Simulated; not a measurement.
Input (CCSD(T)/6-31G):

Input:
```yaml
crystal:
  periodic: [false, false, false]
  atoms:
    - {symbol: C, position_ang: [1.89810304, -0.00695638, -0.13375735]}
    - {symbol: C, position_ang: [0.71704237, -0.18849680, 0.06093693]}
    - {symbol: C, position_ang: [-0.77587317, -0.34474074, 0.26312233]}
    - {symbol: O, position_ang: [-1.51511058, 0.61783038, -0.26041654]}
    - {symbol: H, position_ang: [2.92521377, 0.18217212, -0.32181517]}
    - {symbol: H, position_ang: [-0.86507089, -0.48866269, 1.38731378]}
    - {symbol: H, position_ang: [-0.97489164, -1.39498896, -0.12397777]}
basis:
  gaussian:
    orbitals: 6-31G
total_charge: -1
magnetization: {spin_polarized: false}
correlation: {method: ccsd_t, electrons: outside_noble_gas}
```

Output:

```
WARN dft: RAYON_NUM_THREADS=4 ignored (pool sized by the plan → 4); use --threads N
Functional definition: HF
integrals: 0.01 GiB planned
552 factors; integrals over basis functions are off by at most 1.9e-4 eV
mean field: 0.09 GiB planned
mean field evaluation 1: about -5167.4738 eV, gradient 3.2e1 eV
mean field evaluation 2: about -5167.4880 eV, gradient 3.2e1 eV
mean field evaluation 4: about -5170.1671 eV, gradient 3.8e0 eV
mean field evaluation 8: about -5170.2113 eV, gradient 1.2e-1 eV
mean field evaluation 16: about -5170.1876 eV, gradient 1.2e0 eV
mean field -5170.21137752 eV, -190.0017636286 hartree, gradient 2.9e-6 eV, S^2 0.000000; 0 other end points of the search recorded, 0 dependent functions left out
4 core orbitals not correlated
reference -5170.21137752 eV, -190.0017636286 hartree; 11, 11 occupied and 27, 27 virtual orbitals, 552 factors
second order -10.67292641 eV of doubles, -0.00000000 eV of singles
coupled cluster: 0.08 GiB planned
cycle   1  -10.70408623 eV  change   -3.1e-2 eV  update   1.1e-1
cycle   2  -11.09264674 eV  change   -3.9e-1 eV  update   3.7e-2
cycle   3  -11.24622425 eV  change   -1.5e-1 eV  update   2.2e-2
cycle   4  -11.26202860 eV  change   -1.6e-2 eV  update   6.7e-3
cycle   5  -11.26312965 eV  change   -1.1e-3 eV  update   3.1e-3
cycle   6  -11.26429147 eV  change   -1.2e-3 eV  update   1.1e-3
cycle   7  -11.26397490 eV  change    3.2e-4 eV  update   3.9e-4
cycle   8  -11.26385059 eV  change    1.2e-4 eV  update   2.0e-4
cycle   9  -11.26389595 eV  change   -4.5e-5 eV  update   9.2e-5
cycle  10  -11.26391653 eV  change   -2.1e-5 eV  update   3.8e-5
cycle  11  -11.26388052 eV  change    3.6e-5 eV  update   1.6e-5
cycle  12  -11.26387527 eV  change    5.3e-6 eV  update   5.2e-6
perturbative correction -0.34748816 eV, -0.0127699544 hartree
Total energy: -5181.82274095 eV, -190.4284733644 hartree
```
